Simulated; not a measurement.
Zr+, configuration [Kr] 4d2 5s1. Method: scalar-relativistic Kohn-Sham, RPBE, spin-unpolarised, spherical densities, point nucleus; computed with a radial shooting solver on a logarithmic mesh with Libxc functionals.

Unscreened Slater integrals over Kohn-Sham orbitals (hartree).

F0(5s,5s): 0.26083
F0(5s,4d): 0.30571
G2(5s,4d): 0.078943
F0(5s,4p): 0.32770
G1(5s,4p): 0.023471
F0(5s,4s): 0.33163
G0(5s,4s): 0.014593
F0(4d,4d): 0.42845
F2(4d,4d): 0.20964
F4(4d,4d): 0.13479
F0(4d,4p): 0.51006
F2(4d,4p): 0.23530
G1(4d,4p): 0.28342
G3(4d,4p): 0.17109
F0(4d,4s): 0.52675
G2(4d,4s): 0.19326
F0(4p,4p): 0.65894
F2(4p,4p): 0.34656
F0(4p,4s): 0.69607
G1(4p,4s): 0.47027
F0(4s,4s): 0.74110

Derived for the open shells (J is the average intra-shell exchange parameter used in DFT+U). 4d: Racah B = F2/49 - 5 F4/441 = 0.002750 hartree, C = 35 F4/441 = 0.01070 hartree, C/B = 3.89, F4/F2 = 0.643, J = (F2 + F4)/14 = 0.02460 hartree.

Timing: the calculation behind this took 0.15 s (wall time) on one thread (processor not recorded).
